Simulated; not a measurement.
Calculated with an electronic-structure code (gas phase, PBE0-D4/def2-TZVP geometries, no zero-point term in ΔE). CCSD(T)/CBS adds triple-zeta CCSD(T) − MP2 to the extrapolated MP2 energy (def2 sets, frozen cores). This one scheme is used for every species. DFT in def2-TZVPP. B3LYP here is the variant with VWN-RPA as its local correlation; programs differ in this. For Br, Ge outer-core shells are correlated without core-valence functions, which leaves a few kJ/mol of doubt a bond. Scalar relativity is left out up to krypton. Each species was taken in one conformer, which may not be the lowest.

Consider the substitution at a C–Br bond: `[GeH3][CH2]CBr` + NH₃ → `NC[CH2][GeH3]` + HBr.

`[GeH3][CH2]CBr`:

Cartesian coordinates in Å:
```
Ge 0.730 -0.589 1.279
C -0.373 0.572 0.131
C -0.381 0.092 -1.293
Br -1.475 1.236 -2.450
H 2.180 -0.605 0.766
H 0.704 -0.058 2.721
H 0.178 -2.025 1.253
H 0.024 1.587 0.196
H -1.385 0.589 0.540
H 0.609 0.103 -1.746
H -0.811 -0.903 -1.398
```

NH₃:

Cartesian coordinates in Å:
```
N -0.015 0.079 -0.270
H 0.937 -0.122 0.009
H -0.362 0.798 0.353
H -0.560 -0.756 -0.093
```

`NC[CH2][GeH3]`:

```xyz
13

N     0.413    0.768    2.035
C    -0.225    0.613    0.735
C     0.501   -0.431   -0.092
Ge   -0.229   -0.632   -1.899
H    -0.055    1.481    2.581
H     0.348   -0.096    2.562
H    -0.175    1.581    0.227
H    -1.293    0.349    0.798
H     1.559   -0.171   -0.168
H     0.448   -1.409    0.398
H     0.572   -1.682   -2.688
H    -1.701   -1.081   -1.840
H    -0.162    0.711   -2.650
```

HBr:

Cartesian coordinates in Å:
```
Br 0.505 -0.499 -0.019
H -0.505 0.499 0.019
```

| level | ΔE (kcal/mol) | difference from CCSD(T)/CBS |
| --- | --- | --- |
| PBE-D4 | 7.0 | -0.1 |
| r2SCAN-D4 | 7.0 | -0.1 |
| PBE0-D4 | 6.4 | -0.7 |
| B3LYP-D4 | 6.9 | -0.2 |
| ωB97X-V | 5.7 | -1.4 |
| ωB97M-V | 6.2 | -0.9 |
| B2PLYP | 7.0 | -0.1 |
| PBE | 6.9 | -0.2 |
| r2SCAN | 7.0 | -0.1 |
| PBE0 | 6.2 | -0.9 |
| B3LYP | 6.6 | -0.5 |
| HF/def2-TZVPP | 5.3 | -1.8 |
| MP2/def2-TZVPP | 7.8 | 0.7 |
| SCS-MP2/def2-TZVPP | 7.2 | 0.1 |
| CCSD/def2-TZVPP | 6.1 | -1.0 |
| CCSD(T)/def2-TZVPP | 6.5 | -0.6 |
| HF/def2-QZVPP | 5.2 | -1.9 |
| MP2/def2-QZVPP | 8.1 | 1.0 |
| SCS-MP2/def2-QZVPP | 7.5 | 0.4 |
| HF/CBS(def2) | 5.2 | -1.9 |
| MP2/CBS(def2) | 8.4 | 1.3 |
| CCSD/CBS(def2) | 6.6 | -0.5 |
| CCSD(T)/CBS | 7.1 | 0 |

Largest T1 diagnostic among the species: 0.010.

In def2-TZVPP, CCSD(T) changes the Hartree–Fock value by +1.2 kcal/mol (the triples alone add +0.5 kcal/mol) and MP2 changes it by +2.6 kcal/mol.

CCSD(T)/CBS has its own doubt, a few kJ/mol and more with outer-core shells, so smaller differences from it don't rank the levels.

Wall times of runs on species here (2 to 13 atoms): B97M-V/def2-TZVPP single point (2 runs), 1.2 to 1.4 s each on 2 threads; PBE-D4/def2-TZVPP single point (4 runs), 0.55 to 4.6 s each on 2 to 4 threads; r2SCAN-D4/def2-TZVPP single point (4 runs), 1.1 to 8.5 s each on 2 to 4 threads; wB97M-V/def2-TZVPP single point (4 runs), 1.5 to 23 s each on 2 to 4 threads; CCSD(T)/def2-TZVPP single point (4 runs), 0.89 s to 3.4 min each on 2 to 4 threads, plus one NVIDIA H100 GPU for one of the runs; MP2/def2-QZVPP single point (2 runs), 17 to 25 s each on 2 to 4 threads, plus one NVIDIA H100 GPU for one of the runs. They ran on AMD EPYC 7R13 or Arm Neoverse V2. The hosts and some GPUs were shared, and the program was a development build.
